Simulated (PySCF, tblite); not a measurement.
Isomers of C6H8N2Si, one GFN2-xTB conformer each. Single-point energies are computed at PBE0/pcSseg-1 (PySCF, gas phase, no added dispersion term), electronic only.

Question: Rank them by PBE0/pcSseg-1 energy, lowest first (kcal/mol).
A. `[CH2:1]=[CH:2][CH2:3][Si@@H:4]1[CH2:5][C:6]([C:7]#[N:8])=[N:9]1` with C1–C2–C3–Si4 -106°, C2–C3–Si4–C5 40°
B. `[H]/[N:5]=[C:4](\[CH2:3][C:2]#[N:1])[CH2:6][C:7]#[C:8][SiH3:9]` with C2–C3–C4–N5 -112°, C3–C4–C6–C7 61°
C. `[H]/[N:1]=[CH:2]\[SiH2:3][c:4]1[cH:5][cH:6][n:7][cH:8][cH:9]1` with N1–C2–Si3–C4 112°, C2–Si3–C4–C5 -7°

Answer: C (0.0), A (17.8), B (40.1).

As drawn, the lowest has an aromatic ring, which the highest lacks; the highest has a C≡N group and a C≡C bond, which the lowest lacks. GFN2-xTB itself gives, in the same order: 0.0, 30.6, 31.3. Both levels put the same isomer lowest; measured from each level's own lowest isomer, the values differ by up to 12.8 kcal/mol (C=CC[Si@@H]1CC(C#N)=N1: 30.6 against 17.8).

Which frontier levels, dipoles and rotational constants go with these structures?

| SMILES | HOMO (eV, PBE0/pcSseg-1) | LUMO (eV) | dipole (D) | A, B, C (MHz) |
| --- | --- | --- | --- | --- |
| [H]/N=C\[SiH2]c1ccncc1 | -7.20 | -1.31 | 2.02 | 3440, 783.4, 655.8 |
| C=CC[Si@@H]1CC(C#N)=N1 | -7.62 | -2.08 | 5.16 | 2438, 857.3, 728.2 |
| [H]/N=C(\CC#N)CC#C[SiH3] | -7.86 | -0.90 | 3.03 | 2217, 610.9, 533.3 |

What happens when harmonic zero-point energies from GFN2-xTB frequencies are added?

```csv
SMILES,ZPE (kcal/mol),electronic (kcal/mol),with ZPE (kcal/mol)
[H]/N=C\[SiH2]c1ccncc1,76.8,0.0,0.0
C=CC[Si@@H]1CC(C#N)=N1,77.2,17.8,18.2
[H]/N=C(\CC#N)CC#C[SiH3],73.6,40.1,36.9
```

The zero-point energies span 3.6 kcal/mol. The order is unchanged.

Wall time of the runs with 17 atoms in the input: PBE0/pcSseg-1 NMR shielding in PySCF (3 runs), 31 to 35 s each. They ran on one thread of various Arm Neoverse and Intel Xeon processors. The times give a sense of scale. The hosts were shared with other jobs.
